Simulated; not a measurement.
Results of a calculation; reference values are marked as such.
All-electron atom: At3+ in [Hg] 6p1 7d1 (not the ground configuration). Level of theory: scalar-relativistic Kohn-Sham, PBEsol, spin-polarised, spherical densities, point nucleus; open shells are filled with parallel spins first (spin-orbit coupling, left out, can overturn this in heavy ions) (a radial shooting solver on a logarithmic mesh with Libxc functionals).

Normalised radial functions P(r) = r R(r), r in bohr:

| r | 5p down | 6s up | 6p down |
|---|---|---|---|
| 0.001579 | 0.0074 | 0.0621 | 0.0029 |
| 0.002592 | 0.0166 | 0.0821 | 0.0066 |
| 0.004223 | 0.0359 | 0.0998 | 0.0142 |
| 0.006935 | 0.0763 | 0.1040 | 0.0302 |
| 0.0113 | 0.1497 | 0.0740 | 0.0592 |
| 0.01855 | 0.2605 | -0.0115 | 0.1029 |
| 0.03022 | 0.3472 | -0.1260 | 0.1370 |
| 0.04963 | 0.2327 | -0.1424 | 0.0913 |
| 0.08085 | -0.2102 | 0.0710 | -0.0840 |
| 0.1328 | -0.4689 | 0.2172 | -0.1833 |
| 0.2163 | 0.2619 | -0.1655 | 0.1097 |
| 0.3552 | 0.6088 | -0.1949 | 0.2213 |
| 0.5786 | -0.7305 | 0.4520 | -0.3195 |
| 0.9501 | -1.1765 | -0.0561 | -0.1842 |
| 1.548 | -0.3714 | -0.8780 | 0.6546 |
| 2.542 | -0.0244 | -0.5103 | 0.6680 |
| 4.14 | -0.0002 | -0.0600 | 0.1619 |
| 6.799 | 0.0000 | -0.0008 | 0.0052 |
| 11.08 | 0.0000 | 0.0000 | 0.0000 |
| 18.19 | 0.0000 | 0.0000 | 0.0000 |

5p down: eigenvalue -153.49 eV, 3 radial nodes at r = 0.0662, 0.190, 0.459 bohr, <r> = 0.893 bohr, 90 % of the charge inside 1.28 bohr. 6s up: eigenvalue -53.315 eV, 5 radial nodes at r = 0.0176, 0.0714, 0.184, 0.410, 0.926 bohr, <r> = 1.82 bohr, 90 % of the charge inside 2.57 bohr. 6p down (empty): eigenvalue -36.407 eV, 4 radial nodes at r = 0.0660, 0.189, 0.444, 1.06 bohr, <r> = 2.18 bohr, 90 % of the charge inside 3.12 bohr.

The run behind this needed 0.33 s of wall time on one thread (processor not recorded).
